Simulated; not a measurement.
The numbers below are computed, except where a source is named.
Rf2+, configuration [Rn] 5f14 7s1 7p1 (not the ground configuration).

Code: a radial shooting solver on a logarithmic mesh with Libxc functionals. Model: scalar-relativistic Kohn-Sham, BLYP, spin-polarised, spherical densities, point nucleus; open shells are filled with parallel spins first (spin-orbit coupling, left out, can overturn this in heavy ions).

Energy parts (hartree):
total: -38525.3394
kinetic: 48614.0170
electron-nucleus: -100502.8848
Hartree: 13957.8208
exchange-correlation: -594.2925

Orbitals (lengths in bohr, moments of r in powers of bohr; r(90%) holds 90 % of the orbital's charge):
orbital  occ.  eigenvalue (hartree)  r(90%)      <r>
1s up       1             -5819.237  0.0211  0.01118
1s down     1             -5819.236  0.0211  0.01118
2s up       1             -1144.132  0.0739  0.04696
2s down     1             -1144.132  0.0739  0.04696
2p up       3             -897.8457  0.0752  0.04576
2p down     3             -897.8452  0.0752  0.04576
3s up       1             -300.2716   0.180   0.1218
3s down     1             -300.2712   0.180   0.1218
3p up       3             -233.8418   0.194   0.1295
3p down     3             -233.8414   0.194   0.1295
3d up       5             -187.7646   0.183   0.1187
3d down     5             -187.7642   0.183   0.1187
4s up       1             -82.37024   0.373   0.2609
4s down     1             -82.36958   0.373   0.2609
4p up       3             -60.84147   0.414   0.2876
4p down     3             -60.84075   0.414   0.2876
4d up       5             -43.28119   0.437   0.2970
4d down     5             -43.28041   0.437   0.2969
4f up       7             -25.98665   0.436   0.2851
4f down     7             -25.98592   0.436   0.2851
5s up       1             -20.08884   0.738   0.5240
5s down     1             -20.08773   0.738   0.5240
5p up       3             -13.10782   0.851   0.5998
5p down     3             -13.10671   0.851   0.5997
5d up       5              -6.97251   0.997   0.6882
5d down     5              -6.97091   0.997   0.6882
6s up       1              -3.60628    1.61    1.136
6s down     1              -3.60184    1.61    1.135
6p up       3              -1.96533    2.08    1.442
6p down     3              -1.95757    2.07    1.437
5f up       7              -1.38842    1.47   0.9366
5f down     7              -1.38505    1.47   0.9348
7s up       1              -0.80597    3.96    2.791
7s down     0              -0.76757    3.94    2.765
7p up       1              -0.51338    5.17    3.640

The highest occupied level is 7p up at -13.970 eV. The configuration is held as typed, so some empty levels lie below it. The density falls to 0.001 e/bohr^3 at r = 4.60 bohr. Spin moment in Bohr magnetons: 2. Summed over all electrons, <r^2> = 66.74 bohr^2, which gives a Langevin (diamagnetic) susceptibility term of -52.9 x 10^-6 cm^3/mol.

The calculation behind this needed 0.45 s of wall time on one thread (processor not recorded).
